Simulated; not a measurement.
A run on C₃H₉As, SMILES `CCC[AsH2]` with other settings.

```yaml
crystal:
  periodic: [false, false, false]
  atoms:
    - {symbol: C, position_ang: [-1.011492, 1.334498, -0.868458]}
    - {symbol: C, position_ang: [-0.461728, 0.289152, 0.206419]}
    - {symbol: C, position_ang: [0.805070, -0.521644, -0.319451]}
    - {symbol: As, position_ang: [1.611221, -1.915970, 0.986666]}
    - {symbol: H, position_ang: [-1.329456, 0.804460, -1.836106]}
    - {symbol: H, position_ang: [-1.921787, 1.906294, -0.467600]}
    - {symbol: H, position_ang: [-0.207172, 2.106110, -1.144281]}
    - {symbol: H, position_ang: [-1.294919, -0.450485, 0.490390]}
    - {symbol: H, position_ang: [-0.183895, 0.839655, 1.176825]}
    - {symbol: H, position_ang: [1.664462, 0.192156, -0.589297]}
    - {symbol: H, position_ang: [0.551347, -1.099260, -1.280123]}
    - {symbol: H, position_ang: [0.206810, -2.569145, 1.394669]}
    - {symbol: H, position_ang: [1.593064, -0.952256, 2.265889]}
basis:
  gaussian: {orbitals: cc-pVDZ, nuclear_model: gaussian}
hamiltonian: {xc: {name: HSE06}}
scf: {lower_state_search: full}
output: {forces: true}
```

```sh
$ dft run in.yaml --threads 4 --pin off --events-out ev --progress --plain --max-ram 10444MiB
```

Shortened log:

```
Functional definition: HSE06
1115 factors; integrals over basis functions are off by at most 1.0e-3 eV
100 factors; integrals over basis functions are off by at most 5.3e-7 eV
mean field evaluation 1: about -64079.3601 eV, gradient 5.0e1 eV
mean field evaluation 2: about -64079.5068 eV, gradient 5.0e1 eV
mean field evaluation 4: about -64085.9394 eV, gradient 6.6e0 eV
mean field evaluation 8: about -64086.0718 eV, gradient 7.6e-1 eV
mean field evaluation 16: about -64086.0733 eV, gradient 8.7e-5 eV
mean field -64086.07326481 eV, -2355.1197533812 hartree, gradient 8.7e-5 eV, S^2 0.000000; 0 other end points of the search recorded, 0 dependent functions left out
reference -64086.07330033 eV, -2355.1197546863 hartree; 30, 30 occupied and 84, 84 virtual orbitals, 1115 factors
Total energy: -64086.07330033 eV, -2355.1197546863 hartree
Atom 0 at    -1.011492     1.334498    -0.868458 Å, force     0.142382    -0.186742     0.120714 eV/Å
Atom 1 at    -0.461728     0.289152     0.206419 Å, force     0.099041     0.016146    -0.189923 eV/Å
Atom 2 at     0.805070    -0.521644    -0.319451 Å, force    -0.308857     0.359530    -0.176027 eV/Å
Atom 3 at     1.611221    -1.915970     0.986666 Å, force    -1.322908     0.945892     0.348750 eV/Å
Atom 4 at    -1.329456     0.804460    -1.836106 Å, force     0.392175     0.602878     1.184546 eV/Å
Atom 5 at    -1.921787     1.906294    -0.467600 Å, force     1.104757    -0.723307    -0.431415 eV/Å
Atom 6 at    -0.207172     2.106110    -1.144281 Å, force    -0.944784    -0.947541     0.360637 eV/Å
Atom 7 at    -1.294919    -0.450485     0.490390 Å, force     1.005656     0.873928    -0.400775 eV/Å
Atom 8 at    -0.183895     0.839655     1.176825 Å, force    -0.293494    -0.634545    -1.202994 eV/Å
Atom 9 at     1.664462     0.192156    -0.589297 Å, force    -1.012775    -0.832593     0.369041 eV/Å
Atom 10 at     0.551347    -1.099260    -1.280123 Å, force     0.268193     0.654319     1.163959 eV/Å
Atom 11 at     0.206810    -2.569145     1.394669 Å, force     0.908228     0.487822    -0.275754 eV/Å
Atom 12 at     1.593064    -0.952256     2.265889 Å, force    -0.037613    -0.615786    -0.870758 eV/Å
Dipole moment:    -0.114271     0.140926    -0.079555 e Å
```

Hardware: 4 threads of an AMD EPYC 9R45 on a shared host. Wall time 0.9 s, peak host memory 0.5 GiB.
